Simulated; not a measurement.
System: H2Se, charge 0, singlet. H2Se (selane, SMILES [SeH2]).
B3LYP-D3(BJ)/def2-TZVP minimum from the program:
```xyz
3

Se    -0.0012     0.0571     0.0009
H     -1.0300    -0.9935    -0.0128
H      1.0722    -0.9476    -0.0191
```
Charge 0, spin multiplicity 1.

Property: atomisation energy (electronic, to ground-state atoms), in kcal/mol. UHF or UKS for unpaired electrons; spin-orbit terms are left out. Correlated methods leave the cores frozen (noble-gas shells, and filled d and f shells in the p block). No relativity. CBS(X,Y): correlation extrapolated as X^-3, Hartree-Fock from the larger set (Q,5: extrapolated as (X+1)exp(-9√X)). A bracket is a step between two methods taken in the basis named. Double hybrids freeze cores in their MP2 part. For partners of very few electrons the exact lower level stands in for a higher one.

CCSD(T)/CBS(cc-pVQZ,cc-pV5Z) + [CCSDT(Q) - CCSD(T)]/cc-pV5Z + [CCSDTQ - CCSDT(Q)]/cc-pVTZ gives 163.3 kcal/mol.

### Question
How far off this value is PBE/def2-TZVPD, in which direction, and which of these levels come nearer: r2SCAN/def2-TZVPD, B3LYP/def2-TZVPD, wB97M-V/def2-TZVPD, B2PLYP/def2-TZVPD, CCSD(T)/CBS(cc-pVQZ,cc-pV5Z)?

### Answer
PBE gives 162.8 kcal/mol, 0.5 kcal/mol below it. Differences of the others: r2SCAN/def2-TZVPD 0.0; B3LYP/def2-TZVPD -0.3; wB97M-V/def2-TZVPD -1.3; B2PLYP/def2-TZVPD -3.9; CCSD(T)/CBS(cc-pVQZ,cc-pV5Z) -0.2 kcal/mol. Nearer than PBE: r2SCAN/def2-TZVPD, B3LYP/def2-TZVPD, CCSD(T)/CBS(cc-pVQZ,cc-pV5Z).
